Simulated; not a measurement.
Reactions of `[OH][Ti]([OH])([OH])[SH]`.

Program: an electronic-structure code. Geometries: PBE0-D4/def2-TZVP. ΔE: electronic, gas phase. CBS: MP2 limit from def2 TZ/QZ plus the TZ coupled-cluster correction, frozen cores. This one scheme is used for every species. DFT in def2-TZVPP. Elements past krypton have def2 core potentials. For Br, Cd, Ga, Ge, Se, Sn, Ti, Zr outer-core shells are correlated without core-valence functions, which leaves a few kJ/mol of doubt a bond. Scalar relativity is left out up to krypton. Each species was taken in one conformer, which may not be the lowest.

| reaction | PBE0-D4 (kJ/mol) | CCSD/CBS(def2) (kJ/mol) | MP2/CBS(def2) (kJ/mol) | CCSD(T)/CBS(def2) (kJ/mol) |
| --- | --- | --- | --- | --- |
| `[OH][Ti]([OH])([OH])[SH]` + H₂Se → `[OH][Ti]([OH])([OH])[SeH]` + H₂S | -9 | -11 | -14 | -11 |
| `[OH][Ti]([OH])([OH])[SH]` + `C#[C][Zr]([OH])([OH])[F]` → `C#[C][Ti]([OH])([OH])[OH]` + `[OH][Zr]([OH])([F])[SH]` | 0 | -4 | 1 | -1 |
| `[OH][Ti]([OH])([OH])[SH]` + `CBC=S` → `[CH3][Ti]([OH])([OH])[OH]` + `S=CBS` | 43 | 24 | 34 | 30 |
| `[OH][Ti]([OH])([OH])[SH]` + `CC1=CC(C)=[O+][Sn-]([Cl])[O]1` → `CC1=CC(C)=[O+][Ti-]([OH])([OH])([OH])[O]1` + `[SH][Sn][Cl]` | -13 | -15 | 0 | -12 |
| `[OH][Ti]([OH])([OH])[SH]` + `CC1=CC(C(F)(F)F)=[O+][Ti-]([F])([F])([F])[O]1` → `CC1=CC(C(F)(F)F)=[O+][Ti-]([OH])([OH])([OH])[O]1` + `[F][Ti]([F])([F])[SH]` | 9 | 14 | 10 | 11 |
| `[OH][Ti]([OH])([OH])[SH]` + `C[O][Ga]([OH])[SH]` → `[OH][Ti]([OH])([SH])[SH]` + `C[O][Ga]([OH])[OH]` | 64 | 64 | 50 | 58 |
| `[OH][Ti]([OH])([OH])[SH]` + `[OH][Ge][Br]` → `[OH][Ti]([OH])([OH])[Br]` + `[OH][Ge][SH]` | -20 | -22 | -24 | -22 |
| `[OH][Ti]([OH])([OH])[SH]` + `CC(C)[O][Cd][NH2]` → `CC(C)[O][Ti]([OH])([OH])[OH]` + `[NH2][Cd][SH]` | -125 | -135 | -127 | -128 |
| `[OH][Ti]([OH])([OH])[SH]` + `OC(O)=S` → `[OH][Ti]([OH])([OH])[OH]` + `OC(=S)S` | -11 | -21 | -22 | -19 |
| `[OH][Ti]([OH])([OH])[SH]` + `C[SiH](N)S` → `[OH][Ti]([OH])([SH])[SH]` + `C[SiH](N)O` | -13 | -14 | -25 | -20 |

Largest T1 diagnostic: 0.026, for `[OH][Ti]([OH])([SH])[SH]`, so its coupled-cluster energy is less sure.

Wall-clock times of runs on species here (3 to 21 atoms): PBE0-D4/def2-TZVPP single point (30 runs), 0.25 to 17 s each on 2 to 11 threads, plus one NVIDIA H100 GPU for 6 of the runs; PBE0-D4/def2-TZVP vibrational analysis (20 runs), 2.9 s to 3 min each on 2 to 8 threads, plus one NVIDIA H100 GPU for one of the runs. They ran on various AMD EPYC, Arm Neoverse and Intel Xeon processors (where recorded). Some hosts and some GPUs were shared with other jobs. The program was a development build.
